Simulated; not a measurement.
A nudged elastic band was laid between two geometries of AlClH4OSi (8 atoms, charge 0, multiplicity 1).

Theory: RKS PBE0-D4/6-31G* in the program.

```yaml
movable_images: 5
climbing_image: yes
spring: 5.0 eV/Å²
optimiser: quadratic models (default)
start_path: through a guess of the saddle point
force_threshold: 0.05 eV/Å
iteration_limit: 60
end_points: relaxed
```

First end point:

```xyz
8
Properties=species:S:1:pos:R:3
Al 0.249 -0.093 0.519
H 0.677 0.274 1.985
Cl 1.601 0.156 -1.068
O -1.295 -0.690 0.188
Si -2.521 -1.267 -0.751
H -3.004 -2.562 -0.197
H -3.647 -0.293 -0.759
H -2.067 -1.486 -2.154
```

Last end point:

```xyz
8
Properties=species:S:1:pos:R:3
Al -0.175 -0.216 0.115
H 2.215 0.641 0.875
Cl 3.403 1.034 1.234
O -1.670 -0.857 -0.397
Si -3.108 -1.492 -0.899
H -3.416 -2.734 -0.137
H -4.209 -0.512 -0.680
H -3.046 -1.825 -2.349
```

(1) Which bonds break or form, and what moves?

(2) Give the energies along the band, and the barrier.

(3) What is the geometry of the highest image?

Answers

(1) Bonds broken: Al1–H2, Al1–Cl3. Bonds formed: H2–Cl3. AlClH4OSi becomes AlH3OSi + ClH.

(2) The forces met the threshold. The highest image is number 3 of 0 to 6, 293.5 kJ/mol above the first end and 82.8 kJ/mol above the last; the last end lies 210.7 kJ/mol above the first. Neighbouring images differ by up to 2.4 eV, so the band resolves the path poorly. A vibrational analysis at the climbing image gives one clearly imaginary mode, 1047i cm⁻¹: a first-order saddle point. The orbitals stay closed-shell, which can raise the energy where a bond breaks towards radicals; this wasn't checked here.

```csv
image,path coordinate (Å),energy (kJ/mol),Al1–H2 (Å),Al1–Cl3 (Å),H2–Cl3 (Å)
0,0.00,0.0,1.57,2.10,3.19
1,0.91,0.3,1.57,2.10,3.19
2,1.83,63.1,1.55,2.14,2.55
3,2.74,293.5,1.71,2.58,1.67
4,4.04,216.2,2.55,3.72,1.30
5,5.34,212.3,2.61,3.89,1.30
6,6.64,210.7,2.65,3.95,1.30
```

(3) 
```xyz
8
Properties=species:S:1:pos:R:3
Al -0.272 0.298 0.895
H 1.406 0.586 1.042
Cl 1.968 -0.364 -0.211
O -1.560 -0.463 0.113
Si -2.636 -1.311 -0.810
H -2.731 -2.712 -0.318
H -3.978 -0.673 -0.715
H -2.204 -1.320 -2.234
```

Time of the run: 7.7 min on 1 thread of Arm Neoverse V1, on a shared host, peak memory 0.19 GiB.
